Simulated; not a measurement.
Total energies of Cu(py)(OtBu) (C9H14CuNO) from the program at B97M-V/def2-TZVP, gas phase (1 Eh = 27.2114 eV = 2625.5 kJ/mol). The reference geometry is relaxed at PBE-D4/def2-SVP.

| state | geometry | energy (Eh) |
| --- | --- | --- |
| charge 0 singlet | reference | -2121.75187 |
| charge 1 doublet | reference | -2121.49590 |
| charge -1 doublet | reference | -2121.76544 |
| free Cu atom (doublet) | – | -1640.14474 |
| free N atom (quartet) | – | -54.59822 |
| free C atom (triplet) | – | -37.85881 |
| free H atom (doublet) | – | -0.50030 |
| free O atom (triplet) | – | -75.07203 |

Single mean-field runs in def2-TZVP are fitted with def2-universal-jkfit.

Work out the vertical ionisation energy to the doublet.

E(charge 1 doublet) − E(charge 0 singlet) = -2121.49590 − (-2121.75187) = 0.25597 Eh = 6.97 eV. For comparison, −ε of the highest occupied level is 4.47 eV at this level, 2.50 eV less.

Work out the vertical electron affinity, to the doublet.

E(charge 0 singlet) − E(charge -1 doublet) = -2121.75187 − (-2121.76544) = 0.01357 Eh = 0.37 eV. The basis lacks diffuse functions, which makes affinities too small.

Give the fundamental gap IE − EA, the Mulliken electronegativity (IE + EA)/2 and the hardness (IE − EA)/2.

From the values in Eh: IE − EA = 0.25597 − 0.01357 = 0.24240 Eh = 6.60 eV; (IE + EA)/2 = 3.67 eV; (IE − EA)/2 = 3.30 eV. The HOMO–LUMO gap of the same run is 1.70 eV, 4.90 eV smaller than the fundamental gap.

What is the binding energy per atom against free atoms?

Atoms: 1 × (-1640.14474) + 1 × (-54.59822) + 9 × (-37.85881) + 14 × (-0.50030) + 1 × (-75.07203) = -2117.54848 Eh. Binding: -2117.54848 − (-2121.75187) = 4.20339 Eh = 114.38 eV, or 4.40 eV for each of 26 atoms (no zero-point energy, no counterpoise term).

The restricted singlet is unstable towards broken spin symmetry in Hartree–Fock (as tested in another run); at B97M-V/def2-TZVP this wasn't settled. At B97M-V/def2-TZVP the highest occupied level of the charge -1 doublet lies above zero (up to 2.08 eV). By energy differences its removal costs 0.37 eV (vertical, to the charge 0 singlet, at B97M-V/def2-TZVP); self-interaction error and the lack of diffuse functions both raise the level.

Time and hardware: 3 timed runs behind this (B97M-V/def2-TZVP single point; inputs of 26 atoms) took 15 to 27 s of wall time each, on one NVIDIA H100 GPU, with 2 threads of AMD EPYC 7R13. Launch command: `dft run in.yaml --threads 2 --pin off --events-out ev --progress --plain --max-ram 32768MiB --backend cuda --devices 0, --max-vram 18GiB`. The hosts and some GPUs were shared with other jobs. The program was a development build.
